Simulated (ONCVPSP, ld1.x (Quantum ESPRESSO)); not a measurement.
# Hardness and transferability of assorted potentials

Generated with ld1.x 7.5 (TM, RRKJ, ultrasoft, PAW), atompaw 4.2 or ONCVPSP 4.0.1. The cutoff is in Ry: for ld1.x and atompaw files where the sum of valence levels is converged to 10 mRy in a Bessel basis, for ONCV files where the hardest occupied wave has 1 mHa per electron of residual kinetic energy. The error is the largest all-electron minus pseudo excitation energy over each file’s own test configurations (ionisations up to +4, promotions, holes and added fractions of an electron), all of which were solved. The labels leave out finer settings (local radius, basis sizes, second energies), which also bear on the numbers. Spin-polarised tests are not counted. The rows are a selection from randomly drawn settings: files with unsolved tests, undetermined cutoffs or missed reference levels are left out.

```tsv
element	potential	cutoff (Ry)	largest error (meV)	bound ghosts
Br	ONCV, PBE, scalar-relativistic, rc 1.05/0.75/0.75 (spd), local d, core correction yes, reference 3s2 3p6 3d10 4s2 4p5, qcut 11.5/17.4/22.3, projectors 3/2/0	385	-7.3	none
Tc	TM, LDA (PZ), scalar-relativistic, rc 2.70/3.55/2.15 (spd), local s, core correction yes, reference 4d5 5s1 5p0	40	-226	none
Ru	ONCV, PBE, scalar-relativistic, rc 1.75/1.50/1.60 (spd), local smoothed, core correction yes, reference 4s2 4p6 4d6 5s2, qcut 6.4/8.7/9.8, projectors 2/3/1	53	-15	none
Pr	ONCV, PBE, fully relativistic, rc 2.65/2.85/3.95 (spd), local smoothed, core correction yes, reference 5s2 5p6 5d1.5 6s1.5, qcut 4/6.2/4.1, projectors 2/2/3	12	-146	none
```

(1) Fill in the row for Po: TM, PBE, scalar-relativistic, rc 1.90/1.95/1.25 (spd), local p, core correction yes, reference 5d10 6s1.75 6p4.25.

(2) Fill in the row for Ar: ONCV, PBE, scalar-relativistic, rc 0.95/1.35 (sp), local smoothed, core correction yes, reference 3s2 3p5, qcut 5.5/6.2, projectors 1/2.

(3) Fill in the row for Cs: ONCV, LDA (Perdew-Zunger), non-relativistic, rc 3.05/3.15/3.30 (spd), local smoothed, core correction yes, reference 5s2 5p6 6s1, qcut 3.4/4/3.4, projectors 3/2/2.

## Answers

(1) cutoff 90 Ry, largest error -225 meV, bound ghosts: none.

(2) cutoff 290 Ry, largest error +36 meV, bound ghosts: none.

(3) cutoff 10 Ry, largest error -85 meV, bound ghosts: none.

Timing: 7 timed runs behind this took 2.9 to 12 s of wall time each (median 5.1 s), on one thread (processor not recorded).
